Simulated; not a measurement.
Species: neutral neptunium. Configuration: [Hg] 5f4 6p5 6d2 7s2 (not the ground configuration).

Calculated with a radial shooting solver on a logarithmic mesh with Libxc functionals: Dirac Kohn-Sham, LDA (Slater exchange, Perdew-Wang correlation), spin-unpolarised, spherical densities, point nucleus; open shells are shared between the two j in proportion to 2j + 1.

Energy parts (eV):
| part | energy |
|---|---|
| total | -785433.19 |
| kinetic | 969598.02 |
| electron-nucleus | -2034367.61 |
| Hartree | 292226.21 |
| exchange-correlation | -12889.80 |

Orbitals (lengths in bohr, moments of r in powers of bohr; <r^-3> diverges for s and p1/2; r(max) is where P^2 peaks):
| orbital | occ. | eigenvalue (eV) | r(max) | <r^-3> | <1/r> | <r> |
|---|---|---|---|---|---|---|
| 1s1/2 | 2 | -118854.5 | 0.007957 | - | 125.4 | 0.01343 |
| 2s1/2 | 2 | -22292.09 | 0.04774 | - | 31.76 | 0.05558 |
| 2p1/2 | 2 | -21502.81 | 0.03397 | - | 31.64 | 0.04495 |
| 2p3/2 | 4 | -17464.80 | 0.04305 | 36730 | 23.07 | 0.05532 |
| 3s1/2 | 2 | -5649.244 | 0.1349 | - | 11.53 | 0.1448 |
| 3p1/2 | 2 | -5290.838 | 0.1247 | - | 11.42 | 0.1360 |
| 3p3/2 | 4 | -4357.838 | 0.1428 | 9148 | 9.154 | 0.1546 |
| 3d3/2 | 4 | -3792.887 | 0.1096 | 1631 | 9.060 | 0.1332 |
| 3d5/2 | 6 | -3604.713 | 0.1144 | 1247 | 8.608 | 0.1387 |
| 4s1/2 | 2 | -1450.579 | 0.2999 | - | 4.944 | 0.3145 |
| 4p1/2 | 2 | -1288.835 | 0.2958 | - | 4.830 | 0.3127 |
| 4p3/2 | 4 | -1043.984 | 0.3308 | 2427 | 4.046 | 0.3496 |
| 4d3/2 | 4 | -787.1781 | 0.3182 | 407.1 | 3.870 | 0.3458 |
| 4d5/2 | 6 | -742.3189 | 0.3282 | 302.7 | 3.710 | 0.3568 |
| 4f5/2 | 6 | -404.3005 | 0.2781 | 75.22 | 3.449 | 0.3449 |
| 4f7/2 | 8 | -392.4976 | 0.2824 | 70.30 | 3.389 | 0.3503 |
| 5s1/2 | 2 | -327.0380 | 0.6210 | - | 2.205 | 0.6529 |
| 5p1/2 | 2 | -263.6361 | 0.6383 | - | 2.092 | 0.6784 |
| 5p3/2 | 4 | -204.5016 | 0.7109 | 583.7 | 1.799 | 0.7581 |
| 5d3/2 | 4 | -111.8849 | 0.7664 | 81.24 | 1.577 | 0.8461 |
| 5d5/2 | 6 | -103.0941 | 0.7902 | 59.51 | 1.517 | 0.8741 |
| 6s1/2 | 2 | -51.9997 | 1.315 | - | 0.9350 | 1.430 |
| 6p1/2 | 1.66667 | -33.3491 | 1.430 | - | 0.8299 | 1.594 |
| 6p3/2 | 3.33333 | -23.3967 | 1.624 | 94.01 | 0.7066 | 1.832 |
| 5f5/2 | 1.71429 | -6.9475 | 1.008 | 6.775 | 0.9899 | 1.352 |
| 5f7/2 | 2.28571 | -5.9432 | 1.028 | 6.146 | 0.9630 | 1.393 |
| 7s1/2 | 2 | -4.8618 | 3.303 | - | 0.3282 | 3.840 |
| 6d3/2 | 0.8 | -3.5651 | 2.223 | 5.987 | 0.4483 | 2.894 |
| 6d5/2 | 1.2 | -2.9462 | 2.339 | 4.057 | 0.4204 | 3.084 |

The highest occupied level is 6d5/2 at -2.946 eV. Summed over all electrons, <r^2> = 104.0 bohr^2, which gives a Langevin (diamagnetic) susceptibility term of -82.4 x 10^-6 cm^3/mol. The density falls to 0.001 e/bohr^3 at r = 5.33 bohr.

Cost: the calculation behind this took 0.24 s on one thread (processor not recorded).
